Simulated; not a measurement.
A structure relaxed at PBE-D4/def2-TZVP, charge 0, doublet:

```
atom    x (Å)    y (Å)    z (Å)
  B1  -0.7202  -1.2071   1.0301
  C2   0.9641   0.7988  -0.1798
  C3  -0.1559   0.5784  -0.9967
  C4  -0.0880  -0.1701   0.1464
```

Give its formula.

BC3.

Summarise the bond lengths by kind (pairs closer than 1.2 times the sum of covalent radii, bridged metal pairs left out).

3 × C–C 1.37 to 1.47 Å; 1 × B–C 1.50 Å.

The relaxation made no stability test and no search for a lower SCF solution. Another isomer (quartet) lies 1.32 eV lower at PBE0-D4/def2-TZVP; other spin states weren't run for this one.

Time and hardware: the PBE-D4/def2-TZVP relaxation behind this (4 atoms in its input) took 12 s of wall time on 4 threads of Arm Neoverse V1. The host was shared, so the time is rough. The program was a development build.
